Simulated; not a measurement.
Input (PBE0/6-31G*):

Input:
```yaml
crystal:
  periodic: [false, false, false]
  atoms:
    - {symbol: Se, position_ang: [-0.25163197, 0.14091670, -0.01398978]}
    - {symbol: F, position_ang: [-1.02435642, -1.47659625, 0.26426402]}
    - {symbol: F, position_ang: [0.72848531, 1.57343437, -0.54137923]}
    - {symbol: F, position_ang: [1.24648076, -0.62919008, 0.32996550]}
basis:
  gaussian:
    orbitals: 6-31G*
hamiltonian:
  xc: {name: PBE0}
magnetization: {spin_polarized: true, initial_magnetization: 1}
```

End of the output:

```
WARN dft: RAYON_NUM_THREADS=1 ignored (pool sized by the plan → 1); use --threads N
Functional definition: PBE0
integrals: 0.03 GiB planned
708 factors; integrals over basis functions are off by at most 7.3e-4 eV
mean field: 0.48 GiB planned
mean field evaluation 1: about -73469.9384 eV, gradient 3.7e1 eV
mean field evaluation 2: about -73456.2896 eV, gradient 7.5e1 eV
mean field evaluation 4: about -73474.4878 eV, gradient 3.7e0 eV
mean field evaluation 8: about -73474.5629 eV, gradient 1.0e-1 eV
mean field evaluation 16: about -73474.5630 eV, gradient 2.7e-4 eV
mean field -73474.56300152 eV, -2700.1403874584 hartree, gradient 3.2e-5 eV, S^2 0.753486; 0 other end points of the search recorded, 0 dependent functions left out
reference -73474.56301845 eV, -2700.1403880804 hartree; 31, 30 occupied and 49, 50 virtual orbitals, 708 factors
Total energy: -73474.56301845 eV, -2700.1403880804 hartree
```
